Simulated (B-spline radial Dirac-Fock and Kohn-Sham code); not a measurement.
**2p1/2 emission of Es⁺**

System: einsteinium as Es⁺, configuration [Rn] 5f11 6d1 (an excited configuration).

Input file task.json (cfg lists n, l and occupation; rrms is the nuclear radius in fm):

```json
{"items": [{
  "Z": 99,
  "q": 1,
  "cfg": [[1, 0, 2], [2, 0, 2], [2, 1, 6], [3, 0, 2], [3, 1, 6], [3, 2, 10], [4, 0, 2], [4, 1, 6], [4, 2, 10], [4, 3, 14], [5, 0, 2], [5, 1, 6], [5, 2, 10], [5, 3, 11], [6, 0, 2], [6, 1, 6], [6, 2, 1]],
  "A": 252,
  "rrms": 5.8505,
  "do": ["binding", "quiet", "decay"],
  "holes": ["K", "L1", "L2", "L3", "M1", "M2", "M3", "M4", "M5", "N1", "N2", "N3", "N4", "N5", "N6", "N7"]
}]}
```

Command: `python xray_run.py task.json out`

These are calculated numbers from a radial finite-basis atomic code; the model is a relativistic independent-particle model: LDA orbitals of the hole state, radiative multipoles to third order, Auger rates from the Coulomb interaction with a continuum orbital, Dirac-Fock energies.

```csv
line,multipole,energy (eV),width (meV),share (%)
L2-M1,E1,18875.8,130,2.13
L2-M3,E2,20595.1,7.62,0.125
L2-M4,E1,21245.3,4580,74.9
L2-N1,E1,23975.7,36.6,0.598
L2-N3,E2,24524.4,2.43,0.0397
L2-N4,E1,24831.2,1100,17.9
L2-N6,E2,–,8.28,0.135
L2-O1,E1,25425.5,10.1,0.166
L2-O4,E1,25717.0,238,3.90
L2-P1,E1,25802.9,2.04,0.0334
L2-P4,E1,25866.0,1.61,0.0263
```

The listed lines hold 99.9 % of the radiative rate. A dash stands for an energy that rests on an unreliable hole state. The radiative width is 6.11 eV in the length form and 6.27 eV in the velocity form; the two differ because the transition energies are not eigenvalue differences of the potential that gave the orbitals.
